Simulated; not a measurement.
C3H11AlN2, SMILES `C[CH](C)[Al]([NH2])[NH2]`, 17 atoms. Total charge 0; spin multiplicity 1. All runs use 4 threads of an Arm Neoverse V1 on a shared host. Correlated methods freeze the cores.

(1) How many basis functions does each run have, and how long does it take? RKS ωB97M-V/def2-SVP energy; RKS PBE0-D4/def2-SVP energy; RKS ωB97M-V/def2-TZVPP energy and forces; direct RPA on PBE orbitals/def2-TZVPP energy; RKS PBE-D4/def2-TZVPP energy and forces; RKS HSE06 (plane-wave form)-D4/def2-TZVPP energy; RHF-CCSD(T)/def2-SVP energy; RKS ωB97M-V/def2-QZVPP energy; RHF-MP2/def2-TZVPP energy; RHF-MP2/def2-QZVPP energy; RKS B97M-V/def2-TZVPP energy; RKS PBE0-D4/def2-TZVP relaxation (20 steps). (An estimate is asked.)

## Answers

(1) Computed: Other jobs shared the machine, so times are rough.

```tsv
level	job	functions	wall time	peak host memory (GiB)
RKS PBE0-D4/def2-SVP	energy	143	2.5 s	0.38
RKS PBE-D4/def2-TZVPP	energy and forces	351	5 s	0.56
RKS HSE06 (plane-wave form)-D4/def2-TZVPP	energy	351	8 s	1.2
RKS ωB97M-V/def2-SVP	energy	143	9.5 s	0.53
RHF-MP2/def2-TZVPP	energy	351	11 s	1.2
RKS B97M-V/def2-TZVPP	energy	351	17 s	0.69
direct RPA on PBE orbitals/def2-TZVPP	energy	351	23 s	1.3
RHF-CCSD(T)/def2-SVP	energy	143	25 s	1.2
RKS ωB97M-V/def2-TZVPP	energy and forces	351	27 s	1.7
RKS ωB97M-V/def2-QZVPP	energy	685	52 s	3.8
RHF-MP2/def2-QZVPP	energy	685	81 s	7
RKS PBE0-D4/def2-TZVP	relaxation (20 steps)	258	2.1 min	0.82
```
